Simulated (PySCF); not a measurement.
MSr cations for M along the halogens

PBE0 with double-zeta basis sets in PySCF, for the lowest determinant that a PBE0 search found; no spin–orbit coupling. De refers to high-spin ground-configuration atoms (the charge goes to the atom of lower measured ionisation energy or higher electron affinity, which is not always the lowest computed limit). A positive dipole points towards Sr; it is taken about the centre of mass and depends on that origin.

```csv
M,basis,charged atom,state (unpaired electrons),Re (Å),ωe (cm⁻¹),De (eV),μ (D)
F,def2-SVP,Sr+,singlet (closed shell),2.031,604,5.55,7.50
Br,def2-SVP,Sr+,singlet (closed shell),2.649,264,3.84,11.72
At,def2-SVP,Sr+,singlet (closed shell),2.942,188,n/a,14.52
```

(1) The row for M = Cl is missing. Estimate Re, ωe and De as the mean of the rows for F and Br, and compare with the calculation.

These are scalar-relativistic numbers at best; spin–orbit coupling would shift them, the dissociation energy most. For an ion De counts to the pair picked by the measured ionisation energies or electron affinities, which need not be the lowest pair at this level.

Results:

(1) The means are 2.340 Å, 434 cm⁻¹ and 4.70 eV. PBE0 in def2-SVP gives SrCl⁺ as a singlet (closed shell) with Re = 2.499 Å, ωe = 372 cm⁻¹, De = 4.37 eV, so the estimate is off by -15.9 pm, +17 % and +0.32 eV.
